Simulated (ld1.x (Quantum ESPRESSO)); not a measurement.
## Building the ultrasoft potential for Te (PBE, scalar-relativistic).

```json
{
 "Element": "tellurium (Te)",
 "Generator": "ld1.x (Quantum ESPRESSO) 7.5",
 "Type": "ultrasoft",
 "Functional": "PBE",
 "Relativity": "scalar-relativistic",
 "Frozen core": "[Ar] 3d10 4s2",
 "Valence charge": "22",
 "Reference configuration": "4p6 4d10 5s2 5p4",
 "Partial waves": "5s (bound): rcut 1.70, rcutus 1.85 bohr; 5s channel at 1.35 Ry: rcut 1.70, rcutus 1.85 bohr; 4p (bound): rcut 1.50, rcutus 1.70 bohr; 5p (bound): rcut 1.50, rcutus 1.70 bohr; 4d (bound): rcut 1.15, rcutus 1.30 bohr; 4d channel at -2.65 Ry: rcut 1.15, rcutus 1.30 bohr",
 "Local potential": "all-electron potential smoothed inside 1.50 bohr (lloc = -1)",
 "Core correction": "a·sin(br)/r model core inside 0.75 bohr",
 "Augmentation charge": "PSQ, inside the norm-conserving radii"
}
```

All-electron outer shells of the reference configuration (PBE, scalar-relativistic, ld1.x):

```tsv
shell	level (eV)	outermost node (bohr)	outermost maximum (bohr)
3d	-560.05	–	0.24
4s	-164.39	0.38	0.70
4p	-114.41	0.38	0.74
4d	-41.65	0.36	0.81
5s	-15.11	0.91	1.80
5p	-5.95	1.00	2.17
```

Task: Does the generator finish with these settings?

Result: Yes, a potential is produced and its reference levels are reproduced.

Task: Estimate the cutoffs (Ry, on a coarse ladder) from which the occupation-weighted sum of valence levels, in a spherical-Bessel basis at the reference potential, stays within 10 and 1 mRy of its value at 400 Ry.

Result: 90 Ry and 160 Ry.

Task: What does a ghost test show?

Result: Ghost state, extra bound levels that the all-electron valence spectrum of the same l lacks: s at -52.8 eV. A true bound ghost makes a file unfit for plane-wave use.

Task: Is the overlap operator S = 1 + Σ q|β⟩⟨β| positive definite (Bessel basis up to 400 Ry)?

Result: Yes: its lowest eigenvalue is 0.39 (s channel).

Task: Which valence shell sets the plane-wave cutoff?

Result: 4d: its level needs 90 Ry to come within 1 mRy, against 40 Ry for 4p.

Its largest configuration-test error is -51 meV (4p6 4d10 5s2 5p1). Test run stopped at test 6 of 7 (negative rho).

Run time: the calculation behind this needed 2.6 s of wall time on one thread (processor not recorded).
